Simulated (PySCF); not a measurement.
PySCF input (TPSSh/def2-TZVPD):

```python
from pyscf import gto, scf, dft

mol = gto.M(
    atom='''
    Si   -0.71665656   -0.86646976   -0.84113427
    N     0.10751157    0.22789145    0.21709779
    C     0.68869531    1.46738397   -0.26026038
    H     0.26950714    1.73570598   -1.22967960
    H     0.47278983    2.28204489    0.44020544
    H     1.77911259    1.39727462   -0.36441074
    C     0.59800491   -0.18373014    1.51785565
    H     0.37963815    0.58612064    2.26657835
    H     0.11333022   -1.10765925    1.83239420
    H     1.68324409   -0.34811231    1.51522946
    H    -1.52283401   -0.02264899   -1.77227721
    H    -1.61437845   -1.68931201    0.02258372
    ''',
    basis='def2-tzvpd',
    charge=0,
    spin=1,
    verbose=4,
)

mf = dft.UKS(mol, xc='tpssh').density_fit(auxbasis='def2-universal-jkfit')
mf.grids.level = 3
mf.conv_tol = 1e-9
mf.max_cycle = 100
mf.max_memory = 1500
mf.kernel()
if not mf.converged:
    mf = mf.newton()
    mf.kernel(mf.make_rdm1())
for _ in range(2):
    mo, _, stable, _ = mf.stability(return_status=True)
    if stable:
        break
    mf.kernel(mf.make_rdm1(mo, mf.mo_occ))
mf.analyze()
```

Output:

```
PySCF version 2.14.0

[INPUT] verbose = 4
[INPUT] num. atoms = 12
[INPUT] num. electrons = 41
[INPUT] charge = 0
[INPUT] spin (= nelec alpha-beta = 2S) = 1
[INPUT] symmetry False subgroup None
[INPUT] Mole.unit = angstrom
[INPUT] Symbol           X                Y                Z      unit          X                Y                Z       unit  Magmom
[INPUT]  1 Si    -0.716656560000  -0.866469760000  -0.841134270000 AA   -1.354284623773  -1.637390541618  -1.589513404286 Bohr   0.0
[INPUT]  2 N      0.107511570000   0.227891450000   0.217097790000 AA    0.203167422522   0.430652426630   0.410255365348 Bohr   0.0
[INPUT]  3 C      0.688695310000   1.467383970000  -0.260260380000 AA    1.301445519172   2.772953822877  -0.491820839275 Bohr   0.0
[INPUT]  4 H      0.269507140000   1.735705980000  -1.229679600000 AA    0.509294683215   3.280008934970  -2.323757664965 Bohr   0.0
[INPUT]  5 H      0.472789830000   2.282044890000   0.440205440000 AA    0.893443293180   4.312439846063   0.831867720144 Bohr   0.0
[INPUT]  6 H      1.779112590000   1.397274620000  -0.364410740000 AA    3.362035539866   2.640466352606  -0.688636495450 Bohr   0.0
[INPUT]  7 C      0.598004910000  -0.183730140000   1.517855650000 AA    1.130065501045  -0.347199645428   2.868331475124 Bohr   0.0
[INPUT]  8 H      0.379638150000   0.586120640000   2.266578350000 AA    0.717412129937   1.107607485555   4.283212321369 Bohr   0.0
[INPUT]  9 H      0.113330220000  -1.107659250000   1.832394200000 AA    0.214163077437  -2.093172621841   3.462723190241 Bohr   0.0
[INPUT] 10 H      1.683244090000  -0.348112310000   1.515229460000 AA    3.180870330893  -0.657836926490   2.863368695273 Bohr   0.0
[INPUT] 11 H     -1.522834010000  -0.022648990000  -1.772277210000 AA   -2.877739212073  -0.042800388098  -3.349118543708 Bohr   0.0
[INPUT] 12 H     -1.614378450000  -1.689312010000   0.022583720000 AA   -3.050733131900  -3.192337037839   0.042677045674 Bohr   0.0

nuclear repulsion = 170.297155749472
number of shells = 94
number of NR pGTOs = 313
number of NR cGTOs = 226
basis = def2-tzvpd
ecp = {}

******** <class 'pyscf.df.df_jk.DFUKS'> ********
method = DFUKS
initial guess = minao
damping factor = 0
level_shift factor = 0
DIIS = <class 'pyscf.scf.diis.CDIIS'>
diis_start_cycle = 1
diis_space = 8
diis_damp = 0
SCF conv_tol = 1e-09
SCF conv_tol_grad = None
SCF max_cycles = 100
direct_scf = False
number electrons alpha = 21  beta = 20
XC library pyscf.dft.libxc version 7.1.2
    S. Lehtola, C. Steigemann, M. J. T. Oliveira, and M. A. L. Marques,  SoftwareX 7, 1–5 (2018)
XC functionals = tpssh
    V. N. Staroverov, G. E. Scuseria, J. Tao, and J. P. Perdew,  J. Chem. Phys. 119, 12129 (2003)
radial grids:
    Treutler-Ahlrichs [JCP 102, 346 (1995); DOI:10.1063/1.469408] (M4) radial grids

becke partition: Becke, JCP 88, 2547 (1988); DOI:10.1063/1.454033
pruning grids: <function nwchem_prune>
grids dens level: 3
symmetrized grids: False
atomic radii adjust function: <function treutler_atomic_radii_adjust>
small_rho_cutoff = 0
Set gradient conv threshold to 3.16228e-05
tot grids = 139784
******** <class 'pyscf.df.df.DF'> ********
[...]
  beta  nocc = 20  HOMO = -0.229557446030697  LUMO = -0.0807551417608821
  HOMO = -0.168307750315  LUMO = -0.0807551417609  gap/eV = 2.38243
Extra cycle  E= -425.321078501281  delta_E= -2.17e-11  |g|= 3.32e-06  |ddm|= 2.35e-05
converged SCF energy = -425.321078501281  <S^2> = 0.75416316  2S+1 = 2.0041588
uhf_internal: lowest eigs of H = [0.24952012 0.27835994 0.31085784]
<class 'pyscf.df.df_jk.DFUKS'> wavefunction is stable in the internal stability analysis
**** SCF Summaries ****
Total Energy =                        -425.321078501281136
Nuclear Repulsion Energy =             170.297155749472154
One-electron Energy =                 -921.157404562040028
Two-electron Energy =                  325.539170311286739
Two-electron Coulomb Energy =          367.290133368318891
DFT Exchange-Correlation Energy =      -41.750963057032145
HOMO-LUMO gap [eV] =                     2.382427828423136
**** MO energy ****
                             alpha | beta                alpha | beta
MO #1   energy= -65.975463529066   | -65.9729579164406  occ= 1 | 1
MO #2   energy= -14.2543048943004  | -14.2492212186298  occ= 1 | 1
MO #3   energy= -10.1427867031497  | -10.1430258059553  occ= 1 | 1
MO #4   energy= -10.1427812305304  | -10.1430203466309  occ= 1 | 1
MO #5   energy= -5.2057800708514   | -5.20296718259333  occ= 1 | 1
MO #6   energy= -3.55481954397429  | -3.55088459193804  occ= 1 | 1
MO #7   energy= -3.55252189775043  | -3.54982607527423  occ= 1 | 1
MO #8   energy= -3.55153919051896  | -3.5475496744842   occ= 1 | 1
MO #9   energy= -0.891448952899552 | -0.88412881561473  occ= 1 | 1
MO #10  energy= -0.700630513037851 | -0.700297353041755 occ= 1 | 1
MO #11  energy= -0.622394906932279 | -0.619136344882705 occ= 1 | 1
MO #12  energy= -0.512682851561614 | -0.504949294706897 occ= 1 | 1
MO #13  energy= -0.448936928631647 | -0.444323470411187 occ= 1 | 1
MO #14  energy= -0.44607294612185  | -0.442903651852808 occ= 1 | 1
MO #15  energy= -0.427551859066104 | -0.418990189847793 occ= 1 | 1
MO #16  energy= -0.385997478165382 | -0.385025664803655 occ= 1 | 1
MO #17  energy= -0.366639249044425 | -0.366110775151213 occ= 1 | 1
MO #18  energy= -0.342206957274786 | -0.338412070571225 occ= 1 | 1
MO #19  energy= -0.326989425779053 | -0.318465797898808 occ= 1 | 1
MO #20  energy= -0.257597308762968 | -0.229557446030697 occ= 1 | 1
MO #21  energy= -0.168307750314966 | -0.0807551417608821 occ= 1 | 0
MO #22  energy= -0.00473332292712789 | -0.000642333385297204 occ= 0 | 0
MO #23  energy= 0.0121042219661829 | 0.0223644127233593 occ= 0 | 0
MO #24  energy= 0.0238705191180455 | 0.0284437572266154 occ= 0 | 0
MO #25  energy= 0.033786329052357  | 0.0393062894518528 occ= 0 | 0
MO #26  energy= 0.0418829137812764 | 0.0558363266313438 occ= 0 | 0
MO #27  energy= 0.0522332698807641 | 0.0564098557698508 occ= 0 | 0
MO #28  energy= 0.0621596291351659 | 0.0644342337363114 occ= 0 | 0
MO #29  energy= 0.0751729773510566 | 0.0787217357487914 occ= 0 | 0
MO #30  energy= 0.0783910714993348 | 0.0831815461925913 occ= 0 | 0
MO #31  energy= 0.10226198180297   | 0.104878729290604  occ= 0 | 0
MO #32  energy= 0.104209792546496  | 0.110444402110783  occ= 0 | 0
MO #33  energy= 0.10616572172333   | 0.110940227797757  occ= 0 | 0
MO #34  energy= 0.108454453886989  | 0.117279832658593  occ= 0 | 0
MO #35  energy= 0.113747058750589  | 0.123450947505598  occ= 0 | 0
MO #36  energy= 0.127853091927212  | 0.132317316620259  occ= 0 | 0
MO #37  energy= 0.136127786437216  | 0.137602431890384  occ= 0 | 0
MO #38  energy= 0.151062231901451  | 0.15787421751396   occ= 0 | 0
MO #39  energy= 0.153625298222031  | 0.161435779709577  occ= 0 | 0
MO #40  energy= 0.168871769034181  | 0.173707986460892  occ= 0 | 0
MO #41  energy= 0.174968043442291  | 0.179605334031555  occ= 0 | 0
MO #42  energy= 0.192920131976955  | 0.197826151489942  occ= 0 | 0
MO #43  energy= 0.193481396813689  | 0.199796612810146  occ= 0 | 0
MO #44  energy= 0.210180155031942  | 0.215896611867281  occ= 0 | 0
MO #45  energy= 0.21271077464649   | 0.221666072813032  occ= 0 | 0
MO #46  energy= 0.221601015851031  | 0.225048009581082  occ= 0 | 0
MO #47  energy= 0.232895372374838  | 0.237013427137963  occ= 0 | 0
MO #48  energy= 0.234164503392598  | 0.241732547118351  occ= 0 | 0
MO #49  energy= 0.244901465792833  | 0.252369311687972  occ= 0 | 0
MO #50  energy= 0.251864825861424  | 0.255237854975796  occ= 0 | 0
MO #51  energy= 0.257214967051248  | 0.263339058921911  occ= 0 | 0
MO #52  energy= 0.266254030105436  | 0.270676994797746  occ= 0 | 0
MO #53  energy= 0.271010387455054  | 0.27526140558789   occ= 0 | 0
MO #54  energy= 0.27322506800629   | 0.276142916755181  occ= 0 | 0
MO #55  energy= 0.283469155939683  | 0.28609172889965   occ= 0 | 0
MO #56  energy= 0.284215596838195  | 0.286121731045788  occ= 0 | 0
MO #57  energy= 0.294278722169024  | 0.295401788100408  occ= 0 | 0
MO #58  energy= 0.294438889816862  | 0.297122448557412  occ= 0 | 0
MO #59  energy= 0.299134132929706  | 0.300957320451543  occ= 0 | 0
MO #60  energy= 0.301811074455878  | 0.307366150079124  occ= 0 | 0
MO #61  energy= 0.311305771974334  | 0.313660075614123  occ= 0 | 0
MO #62  energy= 0.333337018532541  | 0.338902134420877  occ= 0 | 0
MO #63  energy= 0.345270127255766  | 0.350955738157427  occ= 0 | 0
MO #64  energy= 0.346114607918865  | 0.351804368960011  occ= 0 | 0
MO #65  energy= 0.354788470929806  | 0.357606826331103  occ= 0 | 0
MO #66  energy= 0.367478070394078  | 0.375546687627798  occ= 0 | 0
MO #67  energy= 0.3745387539562    | 0.379579523115552  occ= 0 | 0
MO #68  energy= 0.388570870234233  | 0.391531140198653  occ= 0 | 0
MO #69  energy= 0.397765524564448  | 0.401040750695531  occ= 0 | 0
MO #70  energy= 0.409316777739197  | 0.412505617539349  occ= 0 | 0
MO #71  energy= 0.41178429968457   | 0.413040427954559  occ= 0 | 0
MO #72  energy= 0.416938171369275  | 0.42171272723254   occ= 0 | 0
MO #73  energy= 0.423751941706868  | 0.425098486411956  occ= 0 | 0
MO #74  energy= 0.437065605898672  | 0.43862248223739   occ= 0 | 0
MO #75  energy= 0.440354052259388  | 0.445080634688953  occ= 0 | 0
MO #76  energy= 0.447406511751997  | 0.451374428400156  occ= 0 | 0
MO #77  energy= 0.459788933223937  | 0.467771546761325  occ= 0 | 0
MO #78  energy= 0.472493892919343  | 0.473894509157114  occ= 0 | 0
MO #79  energy= 0.482447996954092  | 0.488033136043729  occ= 0 | 0
MO #80  energy= 0.485996538800474  | 0.490584113748381  occ= 0 | 0
MO #81  energy= 0.498875723070374  | 0.507549347472592  occ= 0 | 0
MO #82  energy= 0.504514272236068  | 0.515184828629722  occ= 0 | 0
MO #83  energy= 0.510839193186323  | 0.516569630900567  occ= 0 | 0
MO #84  energy= 0.518507880499463  | 0.520687681121902  occ= 0 | 0
MO #85  energy= 0.546694248174488  | 0.555224388951919  occ= 0 | 0
MO #86  energy= 0.553698426642785  | 0.563420690800325  occ= 0 | 0
MO #87  energy= 0.59201493773163   | 0.595452992188325  occ= 0 | 0
MO #88  energy= 0.601624305383712  | 0.605279549184317  occ= 0 | 0
MO #89  energy= 0.62660336887885   | 0.629670968941285  occ= 0 | 0
MO #90  energy= 0.642204860441253  | 0.650146293010424  occ= 0 | 0
MO #91  energy= 0.654853960252594  | 0.662240378890402  occ= 0 | 0
MO #92  energy= 0.670582155623973  | 0.672362664065552  occ= 0 | 0
MO #93  energy= 0.677005137137298  | 0.679008006383571  occ= 0 | 0
MO #94  energy= 0.67743729804523   | 0.68472718636925   occ= 0 | 0
MO #95  energy= 0.687307320405003  | 0.691092301205716  occ= 0 | 0
MO #96  energy= 0.696086981206146  | 0.696695126632482  occ= 0 | 0
MO #97  energy= 0.698904808679923  | 0.70490263235065   occ= 0 | 0
MO #98  energy= 0.706497572804388  | 0.714459313315078  occ= 0 | 0
MO #99  energy= 0.719992771262027  | 0.728179242538452  occ= 0 | 0
MO #100 energy= 0.747289898902728  | 0.750294592040758  occ= 0 | 0
MO #101 energy= 0.747495774639561  | 0.752806253512185  occ= 0 | 0
MO #102 energy= 0.75831456344594   | 0.759657635700396  occ= 0 | 0
MO #103 energy= 0.809393924131082  | 0.816552053523643  occ= 0 | 0
MO #104 energy= 0.817916297878472  | 0.819989760629734  occ= 0 | 0
[...]
```

It need not be the lowest isomer of its formula.
